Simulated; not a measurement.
Ti, charge +1, quartet.

Here is a job for the program.
Input:
```yaml
crystal:
  periodic: [false, false, false]
  atoms:
    - {symbol: Ti, position_ang: [0.00000000, 0.00000000, 0.00000000]}
basis:
  gaussian:
    orbitals: def2-SVP
hamiltonian:
  xc: pbe
total_charge: 1
magnetization: {spin_polarized: false, initial_magnetization: 3}
```

What is the computed number of basis functions (PBE/def2-SVP run with an electronic-structure code)?

31

Predict the total energy from PBE/def2-SVP.

-1697.525196 Ry
